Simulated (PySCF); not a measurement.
## C2H3BZn: where a starting geometry ends

The starting geometry of this gas-phase singlet was optimised with GFN2-xTB.

```yaml
atoms:
  - { symbol: C, position_ang: [-1.1533, 1.1111, -1.6588] }
  - { symbol: C, position_ang: [-0.6900, 1.2638, -0.5563] }
  - { symbol: B, position_ang: [-1.8149, 0.9261, -3.0227] }
  - { symbol: Zn, position_ang: [-0.0178, 0.6507, -4.0431] }
  - { symbol: H, position_ang: [-2.2352, 1.8977, -3.5526] }
  - { symbol: H, position_ang: [-2.3576, -0.1070, -3.2223] }
  - { symbol: H, position_ang: [-0.2865, 1.3972, 0.4066] }
```

Question: Predict what becomes of its bonds when it is optimised with B3LYP-D3(BJ)/def2-SVP.

Answer: It keeps its links, with one markedly longer than at the start. Distances that change by over a tenth: B3–Zn4 (2.08 → 2.36 Å).

The energy falls by 0.23 eV over 10 steps:

| step | E − E(last) (eV) |
| --- | --- |
| 1 | 0.226 |
| 2 | 0.098 |
| 3 | 0.033 |
| 4 | 0.004 |
| 5 | 0.001 |
| 6 | 0.000 |
| 7 | 0.000 |
| 8 | 0.000 |
| 9 | 0.000 |
| 10 | 0.000 |

Final geometry (Å):

```xyz
7

C    -1.2100    1.1258   -1.5899
C    -0.7170    1.2776   -0.4825
B    -1.8750    0.9439   -2.9468
Zn    0.0191    0.6062   -4.3170
H    -2.2062    1.9170   -3.5845
H    -2.3297   -0.1357   -3.2486
H    -0.2871    1.4115    0.4927
```

No frequencies were run, so the end isn't proven a minimum. Run with PySCF 2.14.0, 50 s on 2 threads of Intel(R) Xeon(R) Platinum 8488C (Sapphire Rapids) (shared host).
